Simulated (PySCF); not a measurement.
Sn(Me)(NH2)3, SMILES [NH2][Sn]([CH3])([NH2])[NH2] (CH₉N₃Sn), singlet (CAM-B3LYP/def2-SVP optimised geometry):

```
14

C     -1.569    -1.686     1.642
Sn    -0.520    -0.795     0.000
N     -0.951     1.195     0.000
N      1.507    -0.795     0.000
N     -0.950    -1.883    -1.668
H     -1.360    -2.763     1.680
H     -1.249    -1.224     2.586
H     -2.653    -1.541     1.530
H     -0.569     1.717    -0.786
H     -1.936     1.433     0.093
H      1.936    -0.271     0.758
H      1.935    -1.717    -0.043
H     -1.933    -2.103    -1.808
H     -0.582    -1.500    -2.536
```

Level of theory: CAM-B3LYP/def2-TZVP, def2 effective core potentials past Kr in PySCF.

What are the frontier orbital energies and the dipole moment?

HOMO-2 -9.17 eV, HOMO-1 -8.34 eV, HOMO -8.07 eV, LUMO 0.79 eV, LUMO+1 1.66 eV; dipole moment 1.44 D.

On the same geometry PBE/def2-TZVP, def2 effective core potentials past Kr (PySCF) gives HOMO-2 -6.16 eV, HOMO-1 -5.52 eV, HOMO -5.23 eV, LUMO -0.93 eV, LUMO+1 0.16 eV; dipole moment 1.28 D.
